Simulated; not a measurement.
The gallium ion Ga2+, configuration [Ar] 3d10 4s1.

All-electron calculation, Dirac Kohn-Sham, OLYP, spin-unpolarised, spherical densities, finite nucleus; Fermi nuclear charge, rms radius 3.9973 fm. Program: a radial shooting solver on a logarithmic mesh with Libxc functionals.

Energy parts (Ry):
| part | energy |
|---|---|
| total | -3887.75934 |
| kinetic | 3965.05350 |
| electron-nucleus | -9338.46092 |
| Hartree | 1637.69321 |
| exchange-correlation | -152.04514 |

Orbitals (lengths in bohr, moments of r in powers of bohr; r(max) is where P^2 peaks):
orbital,occ.,eigenvalue (Ry),r(max),<r>,small-component weight
1s1/2,2,-753.0670,0.03179,0.04861,1.25e-02
2s1/2,2,-94.31637,0.1825,0.2175,2.41e-03
2p1/2,2,-83.68254,0.1445,0.1882,2.40e-03
2p3/2,4,-81.64989,0.1474,0.1917,2.36e-03
3s1/2,2,-12.40235,0.5647,0.6516,5.44e-04
3p1/2,2,-8.96059,0.5616,0.6713,4.95e-04
3p3/2,4,-8.69434,0.5699,0.6819,4.82e-04
3d3/2,4,-2.92775,0.5312,0.7891,3.52e-04
3d5/2,6,-2.89316,0.5341,0.7947,3.49e-04
4s1/2,1,-1.87860,1.780,2.102,6.63e-05

The highest occupied level is 4s1/2 at -25.560 eV. Summed over all electrons, <r^2> = 17.78 bohr^2, which gives a Langevin (diamagnetic) susceptibility term of -14.1 x 10^-6 cm^3/mol. For comparison, the ionisation energy in NIST's Atomic Spectra Database is 30.726 eV (measured). In exact Kohn-Sham theory the highest level is minus the ionisation energy, but local and semilocal functionals leave it too shallow, through self-interaction and a potential that decays too fast; potentials with the right tail come closer. The density falls to 0.001 e/bohr^3 at r = 3.32 bohr. The electron density at the nucleus is 2.822e+04 e/bohr^3.

Beside tabulated values, note that spin-unpolarised runs miss the spin-polarisation part of the exchange energy of open shells.

Cost: the calculation behind this took 0.12 s of wall time on one thread of Arm Neoverse N1. The host was shared with other jobs, which can slow a run.
